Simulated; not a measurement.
Values are calculated unless marked as measured or tabulated.
Question: The mean radii <r> (bohr) of the occupied orbitals of an atom or ion are listed with their occupations. Code: a radial shooting solver on a logarithmic mesh with Libxc functionals. Model: scalar-relativistic Kohn-Sham, PBE, spin-polarised, spherical densities, finite nucleus; Fermi nuclear charge, rms radius of each element as measured or else 0.836 A^(1/3) + 0.57 fm.

| orbital | occ. | <r> |
|---|---|---|
| 1s down | 1 | 0.01301 |
| 1s up | 1 | 0.01301 |
| 2s up | 1 | 0.05460 |
| 2s down | 1 | 0.05460 |
| 2p up | 3 | 0.05132 |
| 2p down | 3 | 0.05131 |
| 3s up | 1 | 0.1409 |
| 3s down | 1 | 0.1409 |
| 3p up | 3 | 0.1459 |
| 3p down | 3 | 0.1459 |
| 3d up | 5 | 0.1329 |
| 3d down | 5 | 0.1329 |
| 4s up | 1 | 0.3041 |
| 4s down | 1 | 0.3041 |
| 4p up | 3 | 0.3288 |
| 4p down | 3 | 0.3288 |
| 4d up | 5 | 0.3405 |
| 4d down | 5 | 0.3405 |
| 4f up | 7 | 0.3337 |
| 4f down | 7 | 0.3336 |
| 5s up | 1 | 0.6259 |
| 5s down | 1 | 0.6248 |
| 5p up | 3 | 0.7049 |
| 5p down | 3 | 0.7033 |
| 5d up | 5 | 0.8167 |
| 5d down | 5 | 0.8150 |
| 6s up | 1 | 1.325 |
| 6s down | 1 | 1.334 |
| 6p up | 3 | 1.578 |
| 6p down | 3 | 1.594 |
| 5f up | 4 | 1.133 |

Name the element and its charge. Open shells, if any, are filled with parallel spins first.

Answer: Z = 95, americium, charge +5: Am5+ in [Rn] 5f4. The 1s radius gives Z: for a bare nucleus <r> = (2 gamma + 1)/(2Z) with gamma = sqrt(1 - (Z/c)^2), 0.01285 bohr for Z = 95, and screening makes it slightly larger (0.01301 here). The occupations add up to 90, and the charge is Z minus that.

Run time: the run behind this took 0.34 s of wall time on one thread (processor not recorded).
